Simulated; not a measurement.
Harmonic frequencies (cm⁻¹) at PBE0-D4/def2-TZVP from the program: 176, 437, 521, 573, 608, 634, 694, 707, 735, 764, 814, 976, 1023, 1079, 1206, 1363, 1629, 2237, 2246, 3305, 3594.

(1) Which molecule is it?
A. `C[SiH]1N=C1F`
B. `FC1=C[SiH2]N1`
C. `N=C1[SiH2]C1F`
D. `N#C[SiH2]CF`

## Answers

(1) B.

Wall times of runs on species here: PBE0-D4/def2-TZVP vibrational analysis (4 runs), 1.8 to 3.3 min each. They ran on 2 threads of various Arm Neoverse and Intel Xeon processors. Shared hosts; development build.
